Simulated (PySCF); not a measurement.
C₂H₃BN₂O, SMILES OB1C=NC=N1. Heavy atoms are numbered as in [OH:1][B:2]1[CH:3]=[N:4][CH:5]=[N:6]1. Hydrogens are named by the atom that carries them.

The structure is a stationary point at PBE0-D3(BJ)/def2-SVP. This is a generated structure with no PubChem entry under its InChIKey; it may be hypothetical. One conformer was computed; it need not be the lowest.

Calculation: PBE/def2-TZVP (PySCF).

Atomic charges (e), one atom of each kind:

```tsv
atom	Löwdin	meta-Löwdin	IAO
O1 (OH)	…	-0.42	-0.46
B2	-0.79	0.31	0.40
C3 (CH)	…	-0.06	-0.10
N4	0.13	-0.25	-0.29
C5 (CH)	…	0.16	0.16
N6	0.19	-0.36	-0.43
H on O1	…	0.36	0.38
H on C3	0.14	0.13	0.16
H on C5	0.13	0.13	0.16
```

Task: What belongs in the gaps? (An estimate is asked for; the answer gives what the named calculation found.)

Result: 
- O1 (OH), Löwdin: 0.27
- C3 (CH), Löwdin: -0.11
- C5 (CH), Löwdin: -0.20
- H on O1, Löwdin: 0.22

Computed Mayer and Wiberg (Löwdin basis) orders of the bonds:
```tsv
bond	Mayer	Wiberg
O1–B2	1.46	2.10
B2–C3	0.97	1.07
C3–N4	1.88	2.19
N4–C5	1.02	1.31
B2–N6	1.14	1.41
C5–N6	1.87	2.17
```
